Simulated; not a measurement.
MP2, SCS-MP2 and SOS-MP2 from spin components

System: HO4S, charge -1, singlet, geometry from GFN2-xTB (hydrogen sulfate, a gas-phase anion). Level: MP2/3-21G. Sums are taken with unrounded values, so a last digit can differ.

The program was given this input:
Input:
```yaml
crystal:
  periodic: [false, false, false]
  atoms:
    - {symbol: O, position_ang: [1.38992049, -0.28176098, -0.58148330]}
    - {symbol: S, position_ang: [-0.13445586, 0.02400851, 0.02026324]}
    - {symbol: O, position_ang: [0.12119981, -0.01438956, 1.45858623]}
    - {symbol: O, position_ang: [-0.97063154, -1.05348789, -0.46961795]}
    - {symbol: O, position_ang: [-0.49393968, 1.33543365, -0.48378888]}
    - {symbol: H, position_ang: [1.77890124, -0.27049776, 0.28621944]}
basis:
  gaussian:
    orbitals: 3-21G.json
total_charge: -1
magnetization: {spin_polarized: false}
correlation: {method: mp2}
```
The basis file holds 3-21G in the JSON format of the Basis Set Exchange.

It gave an SCF energy of -693.694476 Eh, a same-spin correlation energy of -0.146667 Eh and an opposite-spin one of -0.395772 Eh.

Problem. Work out the MP2, SCS-MP2 (6/5 and 1/3) and SOS-MP2 (1.3 and 0) correlation and total energies.

Solution. MP2: -0.395772 + (-0.146667) = -0.542439 Eh, total -694.236915 Eh, as the program printed. SCS-MP2: 1.2 × (-0.395772) + (-0.146667)/3 = -0.523815 Eh, total -694.218292 Eh. SOS-MP2: 1.3 × (-0.395772) = -0.514504 Eh, total -694.208980 Eh. Opposite spins carry 73 % of the MP2 correlation; same-spin pairs are already kept apart by exchange.
